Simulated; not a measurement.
The same ligand exchange along the group C, Si, Ge, Sn.

Program: an electronic-structure code. Geometries: PBE0-D4/def2-TZVP. ΔE: electronic, gas phase. CCSD(T)/CBS adds triple-zeta CCSD(T) − MP2 to the extrapolated MP2 energy (def2 sets, frozen cores). This one scheme is used for every species. DFT in def2-TZVPP. Elements past krypton have def2 core potentials. For Br, Ge, Sn outer-core shells are correlated without core-valence functions, which leaves a few kJ/mol of doubt a bond. Scalar relativity is left out up to krypton. Each species was taken in one conformer, which may not be the lowest.

```json
{"reaction": "`FC(F)(F)Br` + H₂S → `FC(F)(F)S` + HBr", "HF/CBS(def2) (kJ/mol)": "-18", "r2SCAN-D4 (kJ/mol)": "-12", "ωB97M-V (kJ/mol)": "-15", "revPBE-D4 (kJ/mol)": "-11", "CCSD(T)/CBS(def2) (kJ/mol)": "-15"}
{"reaction": "`F[Si](F)(F)Br` + H₂S → `F[Si](F)(F)S` + HBr", "HF/CBS(def2) (kJ/mol)": "35", "r2SCAN-D4 (kJ/mol)": "27", "ωB97M-V (kJ/mol)": "28", "revPBE-D4 (kJ/mol)": "23", "CCSD(T)/CBS(def2) (kJ/mol)": "30"}
{"reaction": "`[F][Ge]([F])([F])[Br]` + H₂S → `[F][Ge]([F])([F])[SH]` + HBr", "HF/CBS(def2) (kJ/mol)": "29", "r2SCAN-D4 (kJ/mol)": "20", "ωB97M-V (kJ/mol)": "21", "revPBE-D4 (kJ/mol)": "17", "CCSD(T)/CBS(def2) (kJ/mol)": "20"}
{"reaction": "`[F][Sn]([F])([F])[Br]` + H₂S → `[F][Sn]([F])([F])[SH]` + HBr", "HF/CBS(def2) (kJ/mol)": "39", "r2SCAN-D4 (kJ/mol)": "27", "ωB97M-V (kJ/mol)": "27", "revPBE-D4 (kJ/mol)": "23", "CCSD(T)/CBS(def2) (kJ/mol)": "28"}
```

Largest T1 diagnostic: 0.015, for `[F][Sn]([F])([F])[SH]`.

Wall-clock times of runs on species here (2 to 6 atoms): revPBE-D4/def2-TZVPP single point (10 runs), 0.15 to 2.9 s each; r2SCAN-D4/def2-TZVPP single point (10 runs), 0.45 to 7 s each; wB97M-V/def2-TZVPP single point (10 runs), 0.7 to 17 s each; PBE0-D4/def2-TZVP vibrational analysis (10 runs), 2.9 s to 2.6 min each. They ran on 2 to 4 threads of various AMD EPYC and Arm Neoverse processors (where recorded). Some hosts were shared, and the program was a development build.
